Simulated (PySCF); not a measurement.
TDDFT excited states: C3H6N2O3Ru

Ru(NH3)2(CO)3, C3H6N2O3Ru (singlet state).
SMILES: `[NH3]->[Ru](<-[NH3])(<-[C-]#[O+])(<-[C-]#[O+])<-[C-]#[O+]`

Level of theory: TDDFT PBE0/def2-SVPD, vertical, gas phase, core orbitals frozen in the response, def2 core potentials past Kr (PySCF). Geometry: PBE0-D3(BJ)/def2-SVP; no solvent, vibrations or thermal averaging. Spin–orbit coupling is left out.

| state | E (eV) | E (kJ/mol) | λ (nm) | f | main configurations (H = HOMO, L = LUMO) |
| --- | --- | --- | --- | --- | --- |
| S1 | 2.84 | 274 | 435.9 | 0.0000 | H→L (55%), H→L+1 (41%) |
| S2 | 3.11 | 300 | 398.3 | 0.0049 | H-1→L (65%), H-1→L+1 (30%) |
| S3 | 3.23 | 312 | 383.3 | 0.027 | H→L+1 (55%), H→L (41%) |
| S4 | 3.56 | 343 | 348.4 | 0.016 | H-1→L+1 (65%), H-1→L (29%) |
| S5 | 4.26 | 411 | 290.8 | 0.0042 | H-2→L+1 (44%), H-2→L (31%), H→L+3 (18%) |
| S6 | 4.31 | 416 | 287.4 | 0.0000 | H→L+2 (69%), H→L+4 (18%) |
| S7 | 4.55 | 439 | 272.4 | 0.015 | H→L+3 (71%) |
| S8 | 4.58 | 442 | 270.7 | 0.0057 | H-1→L+2 (57%), H→L+7 (15%) |
| S9 | 4.64 | 448 | 267.1 | 0.0018 | H-1→L+3 (58%), H→L+5 (15%), H→L+4 (10%) |
| S10 | 4.73 | 456 | 262.3 | 0.0016 | H→L+4 (53%), H-1→L+3 (18%), H→L+9 (10%) |

Triplets (Tamm–Dancoff): T1 2.44 eV, H→L+1 (50%), H→L (43%); T2 2.72 eV, H-1→L+1 (58%), H-1→L (33%); T3 2.87 eV, H→L (44%), H→L+1 (39%), H→L+2 (9%); T4 3.22 eV, H-1→L (53%), H-1→L+1 (26%), H-1→L+2 (11%).

The lowest singlet comes at 436 nm (274 kJ/mol) in the visible; it is dark (f under 0.0005); its leading configuration is HOMO→LUMO (55%). The strongest level in the table is S3 at 3.23 eV (383 nm, f = 0.027). For S1 the Löwdin share of ruthenium is 55% in HOMO and 29% in LUMO; for S3 the Löwdin share of ruthenium is 55% in HOMO and 34% in LUMO+1. Of the 10 states listed, 3 reach f = 0.01 and 2 stay under 0.0005. Weighted by f, the mean energy of these states is 3.77 eV. 3 computed singlets (S1 to S3) lie in the visible range (380 to 750 nm), the largest f among them at 383 nm, f = 0.027; light of that wavelength is violet, and its complementary colour is yellow-green; a Tamm–Dancoff triplet lies at 507 nm, without intensity as long as spin–orbit coupling is left out. All these states lie below the vertical ionisation energy of 6.82 eV (ΔSCF). Singlets were solved by full linear response, triplets in the Tamm–Dancoff approximation.

Timing: the TDDFT PBE0/def2-SVPD run behind this (15 atoms in its input) took 5.7 min on one thread of Intel Xeon at 2.7 GHz, with a peak memory of 1.3 GiB. The host was shared with other jobs.
